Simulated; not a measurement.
Consider the redistribution: `C[SiH2]S[SiH2]Cl` + `B[SiH](C)S` → `C[SiH](S)[SiH2]Cl` + `BS[SiH2]C`.

Computed with an electronic-structure code on PBE0-D4/def2-TZVP structures; ΔE is electronic, products minus reactants. CCSD(T)/CBS adds triple-zeta CCSD(T) − MP2 to the extrapolated MP2 energy (def2 sets, frozen cores). Functionals use def2-TZVPP. B3LYP here is the variant with VWN-RPA as its local correlation; programs differ in this. Each species was taken in one conformer, which may not be the lowest.

```csv
level,ΔE (kJ/mol)
PBE0-D4,-60.7
B2PLYP,-57.4
B3LYP,-58.8
MP2/def2-TZVPP,-55.1
```

**Question.** What does CCSD(T)/CBS give? (Best estimate.)

**Answer.** The program gave: -53.8 kJ/mol. The listed levels differ from it by -6.9, -3.6, -5.0, -1.3 kJ/mol.

Largest T1 diagnostic among the species: 0.013.

In def2-TZVPP, CCSD(T) changes the Hartree–Fock value by −13.6 kJ/mol (the triples alone add −3.3 kJ/mol) and MP2 changes it by −12.6 kJ/mol. From PBE to PBE0 (25 % exact exchange), in def2-TZVPP and without D4, ΔE moves by +6.0 kJ/mol.

CCSD(T)/CBS has its own doubt, a few kJ/mol and more with outer-core shells, so smaller differences from it don't rank the levels.

Wall times of runs on species here (11 to 12 atoms): PBE0-D4/def2-TZVPP single point (4 runs), 3 to 8.5 s each; CCSD(T)/def2-TZVPP single point (4 runs), 60 s to 13 min each. They ran on 2 to 4 threads of various Arm Neoverse and Intel Xeon processors. The hosts were shared with other jobs. The program was a development build.
